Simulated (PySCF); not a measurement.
Geometry:
```csv
atom,x (Å),y (Å),z (Å)
Ti1,-1.726,-1.752,0.009
F2,-1.451,-1.471,1.754
F3,-1.475,-1.503,-1.743
N4,0.503,-1.363,-0.008
C5,1.363,-2.376,-0.015
C6,2.741,-2.173,-0.017
C7,3.215,-0.865,-0.011
C8,2.306,0.188,-0.003
C9,0.939,-0.098,-0.003
C10,-0.117,0.940,0.001
C11,0.145,2.312,0.008
C12,-0.924,3.202,0.008
C13,-2.223,2.705,0.000
C14,-2.403,1.324,-0.006
N15,-1.375,0.483,-0.006
H16,0.915,-3.374,-0.018
H17,3.419,-3.027,-0.024
H18,4.288,-0.663,-0.012
H19,2.661,1.218,0.001
H20,1.169,2.684,0.014
H21,-0.740,4.278,0.013
H22,-3.089,3.369,0.000
H23,-3.392,0.858,-0.010
F24,-3.464,-1.444,0.016
F25,-1.398,-3.487,0.022
```

[PySCF 2.14.0 with density-fitted response routines: geometry from PBE0-D3(BJ)/def2-SVP; NMR shieldings at B3LYP/pcSseg-1 (pcSseg-2 on Ti)/GIAO; no solvent model; one computed conformer; non-relativistic Hamiltonian; one averaged value for each set of equivalent atoms]

Scale: TMS for ¹³C (179.24 ppm) and ¹H (31.38 ppm); TiCl4 for ⁴⁹Ti (-1001.30 ppm); CFCl3 for ¹⁹F (171.94 ppm); NH3 for ¹⁵N (263.54 ppm) (reference shieldings calculated alike).

```csv
atoms,nucleus,count,δ (ppm)
C6/C13,¹³C,2,?
F2/F3,¹⁹F,2,?
H19/H20,¹H,2,7.99
C9/C10,¹³C,2,157.4
H16/H23,¹H,2,?
H18/H21,¹H,2,?
C7/C12,¹³C,2,144.8
C8/C11,¹³C,2,125.2
H17/H22,¹H,2,7.39
N4/N15,¹⁵N,2,328.7
Ti1,⁴⁹Ti,1,-1073
C5/C14,¹³C,2,157.5
F24/F25,¹⁹F,2,275.5
```

Problem. Complete the table.

Solution. 
- C6/C13: 131.1 ppm, carbon bonded to 2 C, H
- H16/H23: 9.30 ppm, hydrogen on a carbon bonded to C, N
- H18/H21: 7.92 ppm, hydrogen on a carbon bonded to 2 C
- F2/F3: 223.5 ppm, fluorine bonded to Ti

Shifts are as computed, not scaled to solution data. Of 1313 compounds with measured shifts, 239 miss one by over three times the rms of a fit or turn the order of signals round; such compounds aren't used in these exercises. Unscaled 19F shifts against computed CFCl3 carry errors that often reach 10 to 50 ppm. Experimental scales use liquid or dissolved standards, which lie at an offset from isolated NH3 (liquid NH3: subtract about 20 ppm). Unscaled 15N shifts of sp2 nitrogen come out 20 to 40 ppm too high even then.

Time and hardware: the B3LYP/pcSseg-1 Ti:pcSseg-2 NMR shielding run behind this (25 atoms in its input) needed 81 s (wall time) on 2 threads of Intel Xeon 6975P-C, with a peak memory of 3.4 GiB. The host was shared, so the time is rough.
